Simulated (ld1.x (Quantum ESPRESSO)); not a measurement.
Ra: PAW pseudisation with PBE, scalar-relativistic reference atom.

Ra, PAW, made with ld1.x (Quantum ESPRESSO) 7.5 (PBE, scalar-relativistic). Core [Xe] 4f14 5d10, reference 6s2 6p6 6d0 7s1.75 7p0.25. Waves: 6s (bound): rcut 2.44, rcutus 3.08 bohr; 7s (bound): rcut 2.44, rcutus 3.08 bohr; 6p (bound): rcut 3.14, rcutus 3.60 bohr; 7p (bound): rcut 3.14, rcutus 3.60 bohr; 6d (bound, empty): rcut 4.64, rcutus 5.22 bohr; 6d channel at 0.35 Ry: rcut 4.64, rcutus 5.22 bohr. Local part: all-electron potential smoothed inside 4.30 bohr (lloc = -1). Core correction: a·sin(br)/r model core, default radius (ld1.x builds one for every PAW set, though the input has nlcc=.false.). Augmentation charge: BESSEL, radius 2.26 bohr.

What the tests gave:

| Item | Value |
| --- | --- |
| Configuration tests | test run stopped at test 2 of 7 (negative rho) |
| Lowest eigenvalue of the overlap operator | -0.02 (d channel); it is negative, so in a basis up to 400 Ry S is not positive definite and the file is unfit for use |

The ghost test of this file was not conclusive. Its overlap operator is not positive definite in a basis up to 400 Ry (lowest eigenvalue d -0.02), so the file is unfit for use: the generalised eigenproblem breaks down once the basis is large enough, and its test numbers describe a broken file.

Generation and tests took about 1.7 s on one core of a shared server CPU.
